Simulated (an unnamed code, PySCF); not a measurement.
System: C3H7Si, charge 0, multiplicity 2. SMILES: C=[C]C[SiH3]
Structure (B3LYP-D3(BJ)/def2-TZVP (unnamed code) minimum search):
```
C
H 1 1.0946
H 1 1.1019 2 106.85
C 1 1.4576 2 111.13 3 120.76
C 4 1.3061 1 141.69 2 -130.79
H 5 1.0848 4 122.47 1 -175.99
H 5 1.0933 6 116.11 4 179.44
Si 1 1.8976 2 108.12 3 -116.24
H 8 1.4799 1 109.62 2 176.01
H 8 1.4799 9 109.49 1 -120.84
H 8 1.4831 9 109.32 10 -119.57
```
Charge 0, spin multiplicity 2.

Unscaled harmonic wavenumbers (cm⁻¹) in rising order, each level at the stationary point that it reaches from this structure (no distance between atoms moves by over 0.3 Å); the order of modes can differ between levels, and a negative number is imaginary. B3LYP-D3(BJ)/def2-TZVP (PySCF, at the structure above): 76, 138, 212, 310, 484, 523, 586, 742, 831, 876, 923, 937, 956, 959, 1007, 1157, 1181, 1412, 1427, 1736, 2221, 2238, 2243, 2942, 3033, 3040, 3154.

HF/3-21G (unnamed code): 62, 136, 256, 349, 545, 567, 616, 797, 916, 942, 971, 993, 1027, 1028, 1133, 1320, 1343, 1546, 1603, 1673, 2263, 2277, 2284, 3166, 3225, 3246, 3348. Zero-point energy 53.8 against 50.5 kcal/mol; where all levels lie over 400 cm⁻¹, the wavenumbers are on average 1.073 times those of B3LYP-D3(BJ)/def2-TZVP.

HF/6-31G* (unnamed code): 74, 141, 240, 346, 539, 562, 627, 802, 911, 932, 966, 1030, 1041, 1042, 1105, 1284, 1329, 1531, 1582, 1691, 2366, 2379, 2384, 3160, 3219, 3267, 3372. Zero-point energy 54.2 against 50.5 kcal/mol; where all levels lie over 400 cm⁻¹, the wavenumbers are on average 1.078 times those of B3LYP-D3(BJ)/def2-TZVP.
